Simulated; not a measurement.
All-electron atom: Hs6+ in [Rn] 5f14 6d2. Method: Dirac Kohn-Sham, LDA (Slater exchange, Perdew-Wang correlation), spin-unpolarised, spherical densities, point nucleus; open shells are shared between the two j in proportion to 2j + 1; computed with a radial shooting solver on a logarithmic mesh with Libxc functionals.

Spin-orbit splittings of the eigenvalues, e(l+1/2) - e(l-1/2), with zeta = 2 splitting/(2l+1) and mean radii in bohr:

shell  occ.  splitting (eV)  zeta (eV)  <r> j=l-1/2  <r> j=l+1/2
2p        6            8857       5905      0.03383      0.04656
3p        6            2125       1416       0.1056       0.1283
3d       10           378.0      151.2       0.1095       0.1158
4p        6           596.5      397.7       0.2404       0.2825
4d       10           99.52      39.81       0.2743       0.2857
4f       14           28.82      8.235       0.2656       0.2709
5p        6           166.3      110.9       0.4973       0.5824
5d       10           23.87      9.549       0.6222       0.6489
5f       14           4.554      1.301       0.7867       0.8059
6p        6           32.47      21.65        1.095        1.310
6d        2           3.178      1.271        1.607        1.675

Cost: the calculation behind this took 0.18 s of wall time on one thread (processor not recorded).
